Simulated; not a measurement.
Reactions of CH₉GeNOSi (`C[N]([GeH3])[SiH2]O`).

Isolated molecules relaxed with PBE0-D4/def2-TZVP; ΔE leaves out vibrations. CCSD(T)/CBS is the MP2 limit (def2-TZVPP, def2-QZVPP) plus CCSD(T) − MP2 in def2-TZVPP, frozen cores. This one scheme is used for every species. Functionals use def2-TZVPP. def2 core potentials past Kr. For Ge, In outer-core shells are correlated without core-valence functions, which leaves a few kJ/mol of doubt a bond. Scalar relativity is left out up to krypton. Each species was taken in one conformer, which may not be the lowest.

```csv
reaction,B2PLYP (eV),r2SCAN-D4 (eV),MP2/CBS(def2) (eV)
`C[N]([GeH3])[SiH2]O` + `C#CO` → `OC#[C][GeH3]` + `CN[SiH2]O`,-0.20,-0.19,-0.13
`C[N]([GeH3])[SiH2]O` + `NC(=O)S` → `O=C(S)[NH][GeH3]` + `CN[SiH2]O`,-0.21,-0.19,-0.17
`C[N]([GeH3])[SiH2]O` + `[CH3][GeH]([Cl])[Cl]` → `[Cl][GeH]([Cl])[GeH3]` + `CN(C)[SiH2]O`,0.45,0.42,0.58
`C[N]([GeH3])[SiH2]O` + `N#CN` → `N#CN[SiH2]O` + `C[NH][GeH3]`,0.02,0.05,0.07
`C[N]([GeH3])[SiH2]O` + `C[NH][InH2]` → `C[N]([GeH3])[InH2]` + `CN[SiH2]O`,-0.02,0.00,-0.05
```

(1) Give the CCSD(T)/CBS values in the same order. (Best estimate.)

Largest T1 diagnostic: 0.016, for `C[NH][InH2]`.

Results:

(1) The program gave: -0.13, -0.18, 0.52, 0.06, -0.03 eV.

Wall times of runs on species here: PBE0-D4/def2-TZVP vibrational analysis (13 runs), 10 s to 4 min each. They ran on 2 to 4 threads of various AMD EPYC, Arm Neoverse and Intel Xeon processors (where recorded), plus one NVIDIA H100 GPU for one of the runs. Some shared hosts and GPUs; development build.
